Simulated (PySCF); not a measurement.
A structure optimised at r2SCAN-D4/def2-SVP, used in a PySCF frequency run:

```xyz
9

In    -0.0632    -0.0696     0.0836
Cl    -0.3700    -1.0180     2.1990
Cl     1.3044     1.8247    -0.0882
N     -0.6990    -0.9492    -1.6110
C     -0.7234    -0.2833    -2.9010
H     -1.4217    -1.6576    -1.5025
H     -1.6901     0.1994    -3.1427
H     -0.4954    -0.9989    -3.7125
H      0.0508     0.4990    -2.9378
```

### Question
Write its SMILES and formula.

### Answer
C[NH][In]([Cl])[Cl], CH₄Cl₂InN

### Question
What are its rotational constants (standard atomic weights)?

### Answer
2.0873, 1.4018, 0.84475 GHz
